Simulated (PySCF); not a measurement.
CH₅AlFNO (SMILES C[O][Al]([NH2])[F]), singlet, at a GFN2-xTB geometry (such geometries of metal compounds can be far from the true shape).

Input for PySCF:
```python
from pyscf import gto, scf, dft

mol = gto.Mole()
mol.atom = '''
    Al   -0.254968    0.312069    0.343889
    F    -1.901797    0.417523    0.392550
    O     0.407974   -0.695807   -0.767647
    C     1.069980   -1.517006   -1.681673
    H     1.078589   -2.547358   -1.317829
    H     0.560190   -1.486454   -2.647790
    H     2.101272   -1.179683   -1.813867
    N     0.710405    1.271304    1.474773
    H     0.318202    1.895763    2.160483
    H     1.716005    1.272482    1.523299
'''
mol.basis = 'def2-svpd'
mol.charge = 0
mol.spin = 0
mol.verbose = 4
mol.max_memory = 1800
mol.build()

mf = dft.RKS(mol)
mf.xc = 'r2scan'
mf = mf.density_fit(auxbasis='def2-universal-jkfit')
mf.kernel()
```

Problem. What dipole moment does DF-R2SCAN/def2-SVPD (PySCF) give?

Solution. 2.47 D

Problem. Give the Mulliken (on the basis functions themselves) charges in atom order at the level DF-R2SCAN/def2-SVPD.

Solution. Al1 0.66, F2 -0.67, O3 -0.42, C4 0.75, H5 -0.07, H6 -0.07, H7 -0.07, N8 0.01, H9 -0.05, H10 -0.09. The diffuse functions of this basis distort Mulliken charges: the nearly neutral N and the negative H atoms bound to it are artefacts, not the real bond polarity.

Problem. Estimate the number of basis functions that DF-R2SCAN/def2-SVPD returns for this input.

Solution. 150

Problem. Predict the total energy from DF-R2SCAN/def2-SVPD.

Solution. -513.098535 Ha

Problem. Give the HOMO-LUMO gap at the level DF-R2SCAN/def2-SVPD.

Solution. 5.67 eV
